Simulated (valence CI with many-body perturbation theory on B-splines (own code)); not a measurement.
**Es LXIX: electric-dipole lines**

Calculated by configuration interaction combined with many-body perturbation theory (CI+MBPT): three valence electrons over a frozen Dirac-Fock core [Ar] 3d10, radial functions for each j: 11 s, 11 p, 9 d, 7 f, 5 g, 2 h, 1 i, with the one-electron correlation potential Σ1 (screened to all orders), the two-electron term Σ2, the three-electron term Σ3, Breit, model QED; selected single and double excitations, second order for the rest (own B-spline code, finite nucleus).

The last digits are not significant, and no measured levels were compared; by estimate large intervals hold to a few tenths of a per cent, small ones and those within an open d or f shell to about a per cent.

Lines 151 to 200 of 282 in falling wavelength, among levels below 1667.9 eV, chosen from the strongest by gf and those to the six lowest levels. Wavelengths and rates use the calculated energies. Electric multipoles are in the length gauge, E1 and E2 with the static RPA response of the core. Weak lines are less certain than strong ones. Lines between different terms over intervals too small for the method are left out, as are lines whose strength nearly cancels. The highest levels of a list are the least certain.

Levels are named by their leading jj configuration (3d3/2^4 stands for four electrons in 3d with j = 3/2), which in mixed levels can hold well under half, so a name can repeat and another be missing. Letters in brackets count levels of one name in rising energy.

| λ vac (Å) | Upper | Lower | A (s⁻¹) | log gf | Branch % |
| --- | --- | --- | --- | --- | --- |
| 19.18 | (4s 4p3/2 4d3/2) J=3/2 [b] | (4s^2 4d3/2) J=3/2 | 5.86e+12 | 0.11 | 34.2 |
| 19.18 | (4p1/2 4p3/2 4d3/2) J=5/2 [b] | (4s 4p1/2 4d3/2) J=3/2 [b] | 6.04e+12 | 0.30 | 39.2 |
| 19.16 | (4p1/2 4p3/2^2) J=1/2 | (4s 4p1/2 4p3/2) J=1/2 | 2.17e+12 | -0.62 | 22.5 |
| 19.11 | (4p1/2 4p3/2 4d3/2) J=3/2 [b] | (4s 4p1/2 4d3/2) J=1/2 | 2.10e+12 | -0.34 | 12.9 |
| 19.11 | (4p1/2 4p3/2 4d5/2) J=7/2 [b] | (4s 4p1/2 4d5/2) J=5/2 [b] | 1.66e+12 | -0.14 | 28.7 |
| 19.09 | (4p1/2 4p3/2 4d3/2) J=7/2 | (4s 4p1/2 4d3/2) J=5/2 | 6.25e+12 | 0.44 | 96.9 |
| 19.08 | (4p1/2 4p3/2^2) J=1/2 | (4s 4p1/2 4p3/2) J=3/2 [b] | 7.00e+12 | -0.12 | 72.6 |
| 19.05 | (4p1/2^2 4p3/2) J=3/2 | (4s 4p1/2^2) J=1/2 | 3.46e+12 | -0.12 | 93.6 |
| 19.03 | (4p1/2 4p3/2 4d3/2) J=1/2 [b] | (4s 4p1/2 4d3/2) J=1/2 | 3.60e+12 | -0.41 | 25.0 |
| 19.02 | (4s 4p1/2 4p3/2) J=3/2 [b] | (4s^2 4p1/2) J=1/2 | 5.13e+12 | 0.05 | 98.9 |
| 19.02 | (4p1/2 4p3/2 4d3/2) J=5/2 [a] | (4s 4p1/2 4d3/2) J=3/2 [a] | 2.50e+12 | -0.09 | 52.0 |
| 19.01 | (4p1/2 4p3/2 4d5/2) J=3/2 [a] | (4s 4p1/2 4d5/2) J=5/2 [a] | 1.66e+12 | -0.44 | 26.8 |
| 19.00 | (4p1/2 4p3/2 4d5/2) J=1/2 | (4s 4p1/2 4d5/2) J=3/2 | 3.69e+12 | -0.40 | 69.0 |
| 18.99 | (4p1/2 4p3/2^2) J=3/2 | (4s 4p1/2 4p3/2) J=5/2 | 8.00e+11 | -0.76 | 6.6 |
| 18.98 | (4s 4p3/2 4d3/2) J=5/2 [b] | (4s^2 4d3/2) J=3/2 | 1.26e+13 | 0.61 | 63.9 |
| 18.96 | (4s 4p3/2^2) J=1/2 | (4s^2 4p3/2) J=3/2 | 6.46e+12 | -0.16 | 99.8 |
| 18.95 | (4p1/2 4p3/2 4d5/2) J=5/2 [a] | (4s 4p1/2 4d5/2) J=5/2 [a] | 4.56e+11 | -0.83 | 7.0 |
| 18.94 | (4p1/2 4p3/2 4d5/2) J=3/2 [b] | (4s 4p1/2 4d5/2) J=5/2 [b] | 4.31e+12 | -0.03 | 66.3 |
| 18.94 | (4p1/2 4p3/2^2) J=5/2 | (4s 4p1/2 4p3/2) J=5/2 | 3.69e+12 | 0.08 | 44.9 |
| 18.94 | (4s 4p1/2 4p3/2) J=1/2 | (4s^2 4p1/2) J=1/2 | 9.02e+12 | -0.01 | 99.3 |
| 18.93 | (4s 4p3/2 4d3/2) J=1/2 [b] | (4s^2 4d3/2) J=3/2 | 9.91e+12 | 0.03 | 50.0 |
| 18.91 | (4p1/2 4p3/2 4d3/2) J=3/2 [a] | (4s 4p1/2 4d3/2) J=3/2 [a] | 4.27e+12 | -0.04 | 64.3 |
| 18.90 | (4p1/2 4p3/2 4d3/2) J=1/2 [a] | (4s 4p1/2 4d3/2) J=3/2 [a] | 6.39e+12 | -0.16 | 96.0 |
| 18.88 | (4s 4p3/2 4d5/2) J=3/2 [b] | (4s^2 4d5/2) J=5/2 | 7.92e+12 | 0.23 | 85.7 |
| 18.85 | (4p1/2 4p3/2 4d5/2) J=7/2 [b] | (4s 4p1/2 4d5/2) J=7/2 | 2.18e+12 | -0.03 | 37.7 |
| 18.83 | (4s 4p3/2^2) J=3/2 | (4s^2 4p3/2) J=3/2 | 1.33e+13 | 0.45 | 100.0 |
| 18.75 | (4s 4p3/2 4d5/2) J=5/2 [b] | (4s^2 4d5/2) J=5/2 | 7.41e+12 | 0.37 | 76.1 |
| 18.61 | (4p1/2 4p3/2^2) J=3/2 | (4s 4p1/2 4p3/2) J=3/2 [a] | 5.73e+12 | 0.08 | 47.6 |
| 18.56 | (4p1/2 4p3/2 4d5/2) J=5/2 [b] | (4s 4p1/2 4d5/2) J=5/2 [a] | 2.98e+12 | -0.03 | 39.7 |
| 18.56 | (4p1/2 4p3/2^2) J=5/2 | (4s 4p1/2 4p3/2) J=3/2 [a] | 1.78e+10 | -2.26 | 0.2 |
| 18.50 | (4p1/2 4p3/2 4d3/2) J=5/2 [b] | (4s 4p1/2 4d3/2) J=5/2 | 4.39e+11 | -0.87 | 2.8 |
| 18.40 | (4p1/2 4p3/2 4d5/2) J=3/2 [b] | (4s 4p1/2 4d5/2) J=5/2 [a] | 6.12e+11 | -0.91 | 9.4 |
| 18.22 | (4p1/2 4p3/2^2) J=1/2 | (4s 4p1/2 4p3/2) J=3/2 [a] | 3.74e+11 | -1.43 | 3.9 |
| 18.15 | (4p1/2 4p3/2 4d3/2) J=5/2 [b] | (4s 4p1/2 4d3/2) J=3/2 [a] | 6.82e+11 | -0.69 | 4.4 |
| 18.00 | (4p1/2^2 4d5/2) J=5/2 | (4s^2 4p3/2) J=3/2 | 3.47e+08 | -4.00 | 0.0 |
| 17.86 | (4s 4p1/2 4d3/2) J=3/2 [a] | (4s 4p1/2^2) J=1/2 | 3.20e+11 | -1.21 | 80.8 |
| 17.75 | (4s 4p3/2 4d3/2) J=3/2 [a] | (4s 4p1/2 4p3/2) J=3/2 [b] | 2.95e+10 | -2.25 | 0.3 |
| 17.74 | (4s 4p3/2 4d3/2) J=1/2 [a] | (4s 4p1/2 4p3/2) J=3/2 [b] | 3.63e+11 | -1.47 | 4.4 |
| 17.74 | (4p1/2 4p3/2 4d3/2) J=3/2 [a] | (4p1/2^2 4p3/2) J=3/2 | 6.62e+11 | -0.90 | 10.0 |
| 17.73 | (4s 4p3/2 4d3/2) J=5/2 [a] | (4s 4p1/2 4p3/2) J=3/2 [b] | 2.77e+11 | -1.11 | 2.6 |
| 17.63 | (4s 4d3/2^2) J=3/2 | (4s 4p1/2 4d3/2) J=3/2 [b] | 5.11e+11 | -1.02 | 2.8 |
| 17.53 | (4s 4d3/2^2) J=3/2 | (4s 4p1/2 4d3/2) J=1/2 | 8.07e+12 | 0.17 | 44.7 |
| 17.39 | (4s 4d3/2^2) J=5/2 | (4s 4p1/2 4d3/2) J=3/2 [b] | 1.09e+13 | 0.47 | 55.0 |
| 17.32 | (4s 4p3/2 4d3/2) J=3/2 [a] | (4s 4p1/2 4p3/2) J=5/2 | 1.48e+12 | -0.58 | 15.9 |
| 17.30 | (4s 4p3/2 4d3/2) J=5/2 [a] | (4s 4p1/2 4p3/2) J=5/2 | 6.44e+12 | 0.24 | 59.7 |
| 17.20 | (4s 4p3/2 4d3/2) J=3/2 [b] | (4s 4p1/2 4p3/2) J=1/2 | 5.26e+12 | -0.03 | 30.7 |
| 17.16 | (4s 4p3/2 4d3/2) J=7/2 | (4s 4p1/2 4p3/2) J=5/2 | 8.30e+12 | 0.47 | 98.9 |
| 17.14 | (4s 4d3/2^2) J=1/2 | (4s 4p1/2 4d3/2) J=3/2 [b] | 1.19e+13 | 0.02 | 61.0 |
| 17.14 | (4s 4p3/2 4d3/2) J=3/2 [b] | (4s 4p1/2 4p3/2) J=3/2 [b] | 5.84e+12 | 0.01 | 34.1 |
| 17.13 | (4p1/2 4p3/2 4d5/2) J=5/2 [a] | (4s 4p1/2 4d3/2) J=3/2 [b] | 4.39e+11 | -0.94 | 6.8 |

The calculation behind this took 2.1 min (wall time) on one thread of Arm Neoverse V1. The host was shared with other jobs.
